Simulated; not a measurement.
Reaction (redistribution): `CN[SiH](C)N` + `BCC(B)O` → `CN[SiH](N)O` + `BCC(B)C`

Gas-phase electronic energies from the program, PBE0-D4/def2-TZVP geometries. CBS: MP2 limit from def2 TZ/QZ plus the TZ coupled-cluster correction, frozen cores. Each species was taken in one conformer, which may not be the lowest.

```json
{"species": "`CN[SiH](C)N`", "CCSD(T)/CBS(def2) energy (Eh)": "-480.67879"}
{"species": "`BCC(B)O`", "CCSD(T)/CBS(def2) energy (Eh)": "-205.62346"}
{"species": "`CN[SiH](N)O`", "CCSD(T)/CBS(def2) energy (Eh)": "-516.64046"}
{"species": "`BCC(B)C`", "CCSD(T)/CBS(def2) energy (Eh)": "-169.72904"}
```

(1) Work out ΔE.

Largest T1 diagnostic among the species: 0.011.

## Answers

(1) ΔE = (-516.64046) + (-169.72904) − (-480.67879) − (-205.62346) = -0.06725 Eh = -176.6 kJ/mol.

In def2-TZVPP, CCSD(T) changes the Hartree–Fock value by −48.3 kJ/mol (the triples alone add −7.6 kJ/mol) and MP2 changes it by −67.2 kJ/mol. The D4 term adds −3.6 kJ/mol with B3LYP and −1.6 kJ/mol with PBE0; it sums over pairs of atoms, weighted by their polarisabilities, and B3LYP, whose exchange is more repulsive, gets the larger term.

B3LYP here is the variant with VWN-RPA as its local correlation; programs differ in this.

Wall-clock times of runs on species here (13 to 15 atoms): PBE0-D4/def2-TZVPP single point (4 runs), 2.1 to 3.7 s each; PBE0-D4/def2-TZVP relaxation (4 runs), 25 to 81 s each; CCSD(T)/def2-TZVPP single point (4 runs), 2 to 14 min each. They ran on 4 threads of various Arm Neoverse and Intel Xeon processors. The hosts were shared, so the times are rough. The program was a development build.
